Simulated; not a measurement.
Harmonic frequencies (cm⁻¹) at PBE0-D4/def2-TZVP from the program: 79, 112, 252, 448, 479, 631, 718, 822, 861, 947, 1064, 1239, 1314, 1460, 2250, 2263, 3051, 3107.

Each molecule was computed in one conformer, which needn't be the lowest.

Q: Which molecule is it?
A. `C[SiH](F)Br`
B. `FC[SiH2]Br`
C. `CC1(F)BO1`
D. `F[Si]1(F)CO1`

A: B.

Wall times of runs on species here: PBE0-D4/def2-TZVP vibrational analysis (4 runs), 63 s to 2.5 min each. They ran on 2 to 4 threads of various Arm Neoverse and Intel Xeon processors. Shared hosts; development build.
